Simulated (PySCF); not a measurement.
Telling isomers of C5H9F3OP2 apart by NMR

Calculated, not measured (PySCF): shieldings: GIAO PBE0/pcSseg-1, structure optimised with GFN2-xTB. Isolated molecule, no relativistic terms, fast rotation and ring inversion assumed for equivalent nuclei, one computed conformer.

Chemical shifts δ = σref − σ; 1H (σref 31.72) and 13C (σref 186.93) against TMS, all at this level. Splittings of carbon signals by F and P are missing where no couplings were computed. Where no couplings were computed, multiplicities follow the n + 1 count of equivalent neighbours, and m marks all less simple cases (inequivalent or close neighbours, rings, F or P nearby). Shifts are as computed. Against solution values, carbons near 30 ppm lie about +3 ppm off and those near 130 ppm about +5 ppm. Of 1211 compounds with measured shifts, 218 miss one by over three times the rms of a fit or turn the order of signals round; such compounds aren't used in these exercises.

(1) Tabulate the signals of `O=[PH]1CCP(C(F)(F)F)CC1`, `O=P1(C(F)(F)F)CCPCC1` and their relative energies.

(2) What is the quickest way to tell O=[PH]1CCP(C(F)(F)F)CC1 from O=P1(C(F)(F)F)CCPCC1?

## Answers

(1) 
```tsv
SMILES	carbon types	δC	δH	E rel. (kcal/mol)
O=[PH]1CCP(C(F)(F)F)CC1	1×C 4×CH2	140.6, 29.0, 18.1	7.24 (m, 1H), 3.05 (m, 2H), 2.38 (m, 2H), 2.08 (m, 2H), 1.37 (m, 2H)	1.3
O=P1(C(F)(F)F)CCPCC1	1×C 4×CH2	133.1, 35.0, 19.0	3.10 (m, 1H), 2.93 (m, 2H), 2.01 (m, 2H), 1.97 (m, 2H), 1.79 (m, 2H)	0.0
```

Energies are electronic energies at PBE0/pcSseg-1 on these geometries, without zero-point or thermal terms, each for the one conformer computed, which needn't be the lowest.

(2) Both give the same number of carbon signals, with the same numbers of each carbon type, so the positions decide. The first has a CF3 carbon (C) at 140.6 ppm, the second a CF3 carbon (C) at 133.1 ppm. In the proton spectra the most deshielded non-exchanging signals are 7.24 (m, 1H) and 3.10 (m, 1H).

Run times: of two timed runs behind this (PBE0/pcSseg-1 NMR shielding; inputs of 20 atoms), the shorter took 59 s of wall time and the longer 73 s, on one thread of Arm Neoverse V1 (where recorded). Some hosts were shared with other jobs, which can slow a run.
